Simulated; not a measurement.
Two isomers of C2H10BNSi: A = `CNB[SiH2]C`, B = `BN([SiH3])CC`.

Program: an electronic-structure code. Geometries: PBE0-D4/def2-TZVP. ΔE: electronic, gas phase. CCSD(T)/CBS is the MP2 limit (def2-TZVPP, def2-QZVPP) plus CCSD(T) − MP2 in def2-TZVPP, frozen cores. DFT in def2-TZVPP. B3LYP here is the variant with VWN-RPA as its local correlation; programs differ in this. One conformer a species, not always the lowest.

Question: Which is lower in electronic energy at CCSD(T)/CBS, and by how much? (An estimate is asked.)

Answer: The calculation gave: B, by 4.8 kcal/mol.

Question: Give E(B) − E(A) in kcal/mol with B3LYP-D4, ωB97M-V, r2SCAN-D4, CCSD/def2-TZVPP, B3LYP, LDA (SPW92), BLYP-D4. (Estimate.)

Answer: Computed: B3LYP-D4 -4.2, ωB97M-V -4.7, r2SCAN-D4 -2.2, CCSD/def2-TZVPP -5.3, B3LYP -2.6, LDA (SPW92) -1.1, BLYP-D4 -3.5. None reverses the order clearly.

Question: Does the order hold for the free energy at 298.15 K (harmonic terms from PBE0-D4)? (Best estimate.)

Answer: The calculation gave: Yes: G(B) − G(A) = -5.7 kcal/mol, for one conformer each. Modes under 60 cm⁻¹, often nearly free rotors, make the harmonic entropy too high.

Largest T1 diagnostic: 0.013.

From PBE to PBE0 (25 % exact exchange), in def2-TZVPP and without D4, E(B) − E(A) moves by −1.6 kcal/mol. In def2-TZVPP, CCSD(T) changes the Hartree–Fock value by +2.7 kcal/mol (the triples alone add +0.2 kcal/mol) and MP2 changes it by +1.1 kcal/mol.

Wall times of runs on species here (15 atoms): BLYP-D4/def2-TZVPP single point (2 runs), 2 to 4.6 s each; B3LYP-D4/def2-TZVPP single point (2 runs), 4.5 to 12 s each; MP2/def2-QZVPP single point (2 runs), 25 to 62 s each; CCSD(T)/def2-TZVPP single point (2 runs), 6.9 to 24 min each. They ran on 4 threads of Arm Neoverse N1 or Intel Xeon Platinum 8581C. The hosts were shared with other jobs. The program was a development build.
